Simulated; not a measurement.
Relaxed structures of C2H5BN (charge +1), singlet (PBE0-D4/def2-TZVP; forces vanish, vibrations not checked; lower isomers may exist, and structures with a doubtful reference or unclear bonds are left out; Å). Basis: def2-TZVPP; cores frozen in the correlated methods.

(1) Rank them by CCSD(T) energy, lowest first, and give each one's height above the lowest. Links in brackets join atoms within 1.22 times the sum of their covalent radii (1.1 for two metals). (An estimate is asked for; the value comes from the calculation.)
A.
C₂H₅BN ([CH][N][BH][CH3]), total charge +1
```
9
angstrom
B 0.3231 0.3338 0.5538
C 0.0300 1.2122 -0.6497
N -0.0976 -1.1183 0.5125
C -0.4122 -2.2114 0.5032
H -0.1927 2.2384 -0.3441
H -0.7085 0.8454 -1.3612
H 0.9971 1.2924 -1.1818
H 0.8937 0.5948 1.5598
H -0.7107 -3.2488 0.4946
```
B.
C₂H₅BN ([BH2][CH2][N][CH]), total charge +1
```
9
angstrom
B -0.4013 1.3294 -0.5813
C 0.5439 0.3481 0.2249
N 0.0832 -0.9926 0.3082
C -0.3182 -2.0519 0.3522
H -0.0183 2.4498 -0.6524
H -1.4133 0.9431 -1.0677
H 1.5414 0.3227 -0.2316
H 0.6793 0.7111 1.2515
H -0.6967 -3.0598 0.3961
```
C.
C₂H₅BN ([BH][N][CH][CH3]), total charge +1
```
9
angstrom
B -0.4719 -2.1863 0.5430
C 0.3742 0.2162 0.4186
N -0.0592 -0.9850 0.4655
C 0.0401 1.1747 -0.6202
H -0.3821 2.0673 -0.1344
H -0.6287 0.7832 -1.3818
H 0.9807 1.5394 -1.0597
H 1.0443 0.5350 1.2237
H -0.8552 -3.2902 0.6081
```

T1 diagnostic: at most 0.016.

## Answers

(1) By the calculation: A (0.0 kJ/mol), C (11.2 kJ/mol), B (127.5 kJ/mol). Heights count from the lowest.

For scale, one of the runs: CCSD(T)/def2-TZVPP, 194 basis functions, launched by `dft run in.yaml --threads 2 --pin off --events-out ev --progress --plain --max-ram 4352MiB`. The run took 16 s on 2 CPU threads of an Intel Xeon 6975P-C (shared host), with 2.4 GiB of host memory at its peak.
